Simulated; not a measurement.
All numbers were calculated with an electronic-structure code.

A structure relaxed at PBE0-D4/def2-TZVP, charge 1, multiplicity 1:

```xyz
27

C     0.473   -2.519   -0.642
S    -0.710   -1.332   -0.018
C     0.140   -0.581    1.339
C    -0.303   -0.940    2.604
C     0.344   -0.407    3.709
C     1.400    0.474    3.535
C     1.820    0.833    2.259
C     1.190    0.306    1.145
C    -0.827   -0.091   -1.269
C     0.144    0.101   -2.243
C    -0.041    1.111   -3.172
C    -1.171    1.914   -3.117
C    -2.134    1.707   -2.140
C    -1.972    0.695   -1.211
H     0.071   -2.938   -1.564
H     0.546   -3.295    0.120
H     1.445   -2.056   -0.798
H    -1.138   -1.620    2.726
H     0.014   -0.677    4.704
H     1.897    0.894    4.400
H     2.638    1.531    2.132
H     1.500    0.599    0.149
H     1.027   -0.523   -2.298
H     0.703    1.269   -3.943
H    -1.307    2.701   -3.849
H    -3.021    2.328   -2.106
H    -2.727    0.516   -0.453
```

Give its formula and SMILES.

C13H13S, `C[S+](c1ccccc1)c1ccccc1`.

Point group (tolerance 0.08 Å, 0.16 Å for H)?

C1.

Summarise the bond lengths by kind.

3 × C–S 1.765 to 1.788 Å; 13 × C–H 1.082 to 1.090 Å; 12 × C–C 1.383 to 1.390 Å.

Wall-clock time of a run on this molecule (27 atoms): PBE0-D4/def2-TZVP relaxation, 42 s. It ran on one NVIDIA H100 GPU, with 11 threads (processor not recorded). The program was a development build.
